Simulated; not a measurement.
Reading a saddle point

A first-order saddle point of SiH$_{4}$Cl$_{2}$F$_{2}$, closed shell, PBE0-D4/def2-TZVP, with one imaginary mode of 1078i cm⁻¹:

| atom | x (Å) | y (Å) | z (Å) |
| --- | --- | --- | --- |
| Si1 | -0.6249 | 0.3130 | -0.5832 |
| H2 | -0.5034 | -0.3600 | 0.9060 |
| Cl3 | -0.1514 | -1.1283 | -1.9405 |
| Cl4 | -2.6641 | -0.0175 | -0.2213 |
| H5 | -0.7428 | 1.7048 | -1.0327 |
| H6 | 1.6046 | 0.0379 | 0.5646 |
| F7 | 1.1444 | 0.7491 | -0.2758 |
| H8 | 0.3798 | -0.6157 | 1.1984 |
| F9 | 1.5576 | -0.6833 | 1.3845 |

Computed with an electronic-structure code (basis: def2-TZVPP and def2-QZVPP); correlated methods freeze the cores. Extrapolation: Hartree–Fock as exp(−7.88 √X), correlation as X^−2.97.

Task: Which contacts change along the imaginary mode, and what lies on either side? (A judgement: the text doesn't fix the answer.)

Result: The calculation gives: The step is SiH₂Cl₂ ([Cl][SiH2][Cl]) + HF + HF → SiHCl₂F ([F][SiH]([Cl])[Cl]) + HF + H₂, with the molecules in contact on both sides. Shortening one way: Si1–F7, H2–H8, H6–F9; lengthening the same way: Si1–H2, H6–F7, H8–F9.
```json
{"pair": "Si1–F7", "one side (Å)": "2.98", "saddle (Å)": "1.85", "other side (Å)": "1.60"}
{"pair": "H2–H8", "one side (Å)": "3.33", "saddle (Å)": "0.96", "other side (Å)": "0.75"}
{"pair": "H6–F9", "one side (Å)": "1.70", "saddle (Å)": "1.09", "other side (Å)": "0.93"}
{"pair": "Si1–H2", "one side (Å)": "1.47", "saddle (Å)": "1.64", "other side (Å)": "3.81"}
{"pair": "H6–F7", "one side (Å)": "0.94", "saddle (Å)": "1.19", "other side (Å)": "1.86"}
{"pair": "H8–F9", "one side (Å)": "0.94", "saddle (Å)": "1.19", "other side (Å)": "2.63"}
```

Task: Which side is lower, and how far does the saddle lie above each? (To be estimated.)

Result: By the calculation: The side with Si1–F7, H2–H8, H6–F9 short is lower by 1.000 eV; the saddle lies 2.569 eV above it and 1.569 eV above the other (CCSD(T) at an estimated basis limit (MP2 extrapolated from triple and quadruple zeta, plus CCSD(T) − MP2 in triple zeta); electronic energies).

No T1 diagnostic of these runs exceeds 0.011.

Labels in which every atom is bracketed show which atoms are joined, not bond orders.

For scale, one of the runs: CCSD(T)/def2-TZVPP, 244 basis functions, launched by `dft run in.yaml --threads 8 --pin off --events-out ev --progress --plain --max-ram 19148MiB`. Hardware: 8 CPU threads of an Arm Neoverse V1, shared host. Wall time 98 s; peak host memory 4.8 GiB.
